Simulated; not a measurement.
Reactions of CH5BClFSSi (`BCS[SiH](F)Cl`).

Calculated with an electronic-structure code (gas phase, PBE0-D4/def2-TZVP geometries, no zero-point term in ΔE). CCSD(T)/CBS adds triple-zeta CCSD(T) − MP2 to the extrapolated MP2 energy (def2 sets, frozen cores). This one scheme is used for every species. Functionals use def2-TZVPP. For Ge, Se outer-core shells are correlated without core-valence functions, which leaves a few kJ/mol of doubt a bond. Scalar relativity is left out up to krypton. Each species was taken in one conformer, which may not be the lowest. Close contacts that the SMILES don't draw, and that count in the energies: S···B 2.11 Å in `BCS[SiH](F)Cl`.

| reaction | CCSD(T)/CBS(def2) (kcal/mol) |
| --- | --- |
| `BCS[SiH](F)Cl` + `C=[CH][AlH][F]` → `B[C](=C)[AlH][F]` + `CS[SiH](F)Cl` | ? |
| `BCS[SiH](F)Cl` + `OC[SiH2]Cl` → `BOC[SiH2]Cl` + `CS[SiH](F)Cl` | -29.1 |
| `BCS[SiH](F)Cl` + `FCCl` → `F[SiH](Cl)Cl` + `BCSCF` | -8.9 |
| `BCS[SiH](F)Cl` + `NC(=O)[SiH2]F` → `NC(=O)[SiH](F)Cl` + `BCS[SiH2]F` | ? |
| `BCS[SiH](F)Cl` + `[SiH3]N[SiH3]` → `BN([SiH3])[SiH3]` + `CS[SiH](F)Cl` | ? |
| `BCS[SiH](F)Cl` + `O[SiH3]` → `F[SiH](Cl)O[SiH3]` + `BCS` | -10.6 |
| `BCS[SiH](F)Cl` + `F[SiH2]C#C[SiH2]Cl` → `F[SiH](Cl)C#C[SiH2]Cl` + `BCS[SiH2]F` | 6.1 |
| `BCS[SiH](F)Cl` + `B1CO[SiH2]1` → `BCS[SiH2]F` + `Cl[SiH]1BCO1` | 4.3 |
| `BCS[SiH](F)Cl` + `C[SiH2]F` → `C[SiH](F)Cl` + `BCS[SiH2]F` | 4.2 |
| `BCS[SiH](F)Cl` + `C[Se][GeH2][F]` → `C[Se][SiH](F)Cl` + `BC[S][GeH2][F]` | 8.5 |

(1) Fill in the missing values. (An estimate is asked.)

Largest T1 diagnostic: 0.015, for `NC(=O)[SiH2]F`.

Results:

(1) The program gave: `BCS[SiH](F)Cl` + `C=[CH][AlH][F]` → `B[C](=C)[AlH][F]` + `CS[SiH](F)Cl`: +1.9 kcal/mol; `BCS[SiH](F)Cl` + `NC(=O)[SiH2]F` → `NC(=O)[SiH](F)Cl` + `BCS[SiH2]F`: +6.6 kcal/mol; `BCS[SiH](F)Cl` + `[SiH3]N[SiH3]` → `BN([SiH3])[SiH3]` + `CS[SiH](F)Cl`: -24.0 kcal/mol.

Wall-clock times of runs on species here (5 to 12 atoms): PBE0-D4/def2-TZVPP single point (26 runs), 0.6 to 7 s each on 2 to 4 threads, plus one NVIDIA H100 GPU for one of the runs; PBE0-D4/def2-TZVP vibrational analysis (21 runs), 9.5 s to 5.1 min each on 2 to 4 threads, plus one NVIDIA H100 GPU for one of the runs. They ran on various AMD EPYC, Arm Neoverse and Intel Xeon processors (where recorded). Some hosts and some GPUs were shared, so the times are rough. The program was a development build.
